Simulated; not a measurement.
Bh VIII, 100 electrons, occupied as [Rn] 5f14 (the NIST ground configuration).

Calculated with a radial shooting solver on a logarithmic mesh with Libxc functionals: Dirac Kohn-Sham, PBE, spin-unpolarised, spherical densities, finite nucleus; Fermi nuclear charge, rms radius 5.97 fm (estimated from 0.836 A^(1/3) + 0.57 fm).

Energy parts (eV):
| part | energy |
|---|---|
| total | -1136963.26 |
| kinetic | 1547027.14 |
| electron-nucleus | -3069788.13 |
| Hartree | 403155.04 |
| exchange-correlation | -17357.31 |

Orbitals (lengths in bohr, moments of r in powers of bohr; r(max) is where P^2 peaks):
orbital	occ.	eigenvalue (eV)	<r>	r(max)	<1/r>	<r^2>	small-component weight
1s1/2	2	-169334.7	0.01070	0.005945	166.1	0.0001652	1.83e-01
2s1/2	2	-33720.87	0.04394	0.03779	43.79	0.002367	4.47e-02
2p1/2	2	-32780.74	0.03454	0.02538	44.12	0.001554	4.52e-02
2p3/2	4	-24390.26	0.04705	0.03652	27.22	0.002704	3.52e-02
3s1/2	2	-8973.990	0.1157	0.1081	15.53	0.01551	1.56e-02
3p1/2	2	-8521.900	0.1074	0.09875	15.52	0.01364	1.57e-02
3p3/2	4	-6514.691	0.1297	0.1204	11.02	0.01962	1.27e-02
3d3/2	4	-5805.778	0.1108	0.09141	10.92	0.01443	1.26e-02
3d5/2	6	-5443.442	0.1171	0.09685	10.19	0.01597	1.20e-02
4s1/2	2	-2551.863	0.2487	0.2393	6.638	0.07005	6.00e-03
4p1/2	2	-2334.564	0.2446	0.2338	6.548	0.06835	5.92e-03
4p3/2	4	-1773.478	0.2859	0.2739	5.015	0.09292	4.79e-03
4d3/2	4	-1433.612	0.2780	0.2600	4.846	0.08903	4.56e-03
4d5/2	6	-1338.725	0.2893	0.2707	4.585	0.09621	4.32e-03
4f5/2	6	-891.4357	0.2695	0.2230	4.363	0.08405	3.97e-03
4f7/2	8	-864.0832	0.2749	0.2275	4.265	0.08725	3.87e-03
5s1/2	2	-690.3816	0.4973	0.4804	3.048	0.2769	2.20e-03
5p1/2	2	-596.1653	0.5079	0.4867	2.941	0.2901	2.09e-03
5p3/2	4	-441.9491	0.5918	0.5640	2.346	0.3933	1.64e-03
5d3/2	4	-304.4416	0.6341	0.5882	2.135	0.4562	1.40e-03
5d5/2	6	-282.0867	0.6608	0.6111	2.027	0.4951	1.31e-03
6s1/2	2	-182.2942	1.042	0.9753	1.323	1.209	6.04e-04
6p1/2	2	-150.5034	1.120	1.033	1.215	1.400	5.21e-04
5f5/2	6	-124.1993	0.8090	0.6795	1.611	0.7657	8.71e-04
6p3/2	4	-120.4575	1.325	1.221	0.9827	1.953	3.78e-04
5f7/2	8	-120.0318	0.8284	0.6934	1.570	0.8031	8.34e-04

The highest occupied level is 5f7/2 at -120.03 eV. For comparison, the ionisation energy in NIST's Atomic Spectra Database is 134 eV (theoretical). In exact Kohn-Sham theory the highest level is minus the ionisation energy, but local and semilocal functionals leave it too shallow, through self-interaction and a potential that decays too fast; potentials with the right tail come closer. The density falls to 0.001 e/bohr^3 at r = 2.70 bohr. The electron density at the nucleus is 2.244e+07 e/bohr^3. Summed over all electrons, <r^2> = 34.65 bohr^2, which gives a Langevin (diamagnetic) susceptibility term of -27.4 x 10^-6 cm^3/mol.

The run behind this took 0.15 s (wall time) on one thread (processor not recorded).
